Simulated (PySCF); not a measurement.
# `Cn1cc[n+](C)[c-]1->[Cu][Cl]`, C5H8ClCuN2

Geometry:
```csv
atom,x (Å),y (Å),z (Å)
Cu1,0.198,0.060,-2.393
C2,0.036,0.009,-0.489
N3,-0.405,0.995,0.322
C4,-0.864,2.285,-0.113
C5,-0.364,0.597,1.629
C6,0.114,-0.670,1.638
N7,0.352,-1.012,0.336
C8,0.866,-2.287,-0.082
H9,-1.909,2.430,0.166
H10,-0.263,3.075,0.341
H11,-0.770,2.339,-1.198
H12,-0.671,1.233,2.433
H13,0.300,-1.340,2.451
H14,0.952,-2.286,-1.168
H15,1.849,-2.463,0.357
H16,0.192,-3.087,0.225
Cl17,0.387,0.122,-4.455
```

Theory: PySCF 2.14.0, GIAO PBE0/def2-SVP (def2-TZVP on Cu) magnetisability, rotational g tensor and spin-rotation constants, non-relativistic, gas phase. Geometry: GFN2-xTB.

Problem. Give the nuclear spin-rotation constants along the inertial axes (H = +C I·J) beside the isotropic shieldings.

Solution. Rotational constants 2.0957, 0.6367, 0.4914 GHz. A star marks the isotopologue with that one atom substituted, in its own axes.
```
atom  isotope  Caa (kHz)  Cbb (kHz)  Ccc (kHz)  mean (kHz)  σ (ppm)
 Cu1     63Cu      0.708      2.193      1.502       1.468    991.6
  N3      14N      0.242      0.095      0.025       0.121     83.5
  N7      14N      0.242      0.095      0.025       0.121     83.5
  H9       1H     -0.203     -0.044     -0.003      -0.083     28.3
 H10       1H     -0.200     -0.042     -0.005      -0.083     28.3
 H11       1H      0.092     -0.058     -0.051      -0.006     27.1
 H12       1H      0.031     -0.015     -0.057      -0.014     25.1
 H13       1H      0.032     -0.015     -0.057      -0.013     25.1
 H14       1H      0.092     -0.058     -0.051      -0.006     27.2
 H15       1H     -0.204     -0.043     -0.003      -0.084     28.3
 H16       1H     -0.200     -0.043     -0.004      -0.083     28.3
Cl17     35Cl      0.017      0.029      0.043       0.030   1066.0
  C2     13C*      0.772      0.355      0.098       0.409     14.5
  C4     13C*      0.334      0.077      0.087       0.166    159.0
  C5     13C*      0.812      0.189      0.073       0.358     77.2
```
For the geometry as given, no vibrational averaging.

The PySCF run behind this (17 atoms in its input) took 43 s (wall time) on one thread of Arm Neoverse V2, with a peak memory of 1.3 GiB. The host was shared with other jobs, which can slow a run.
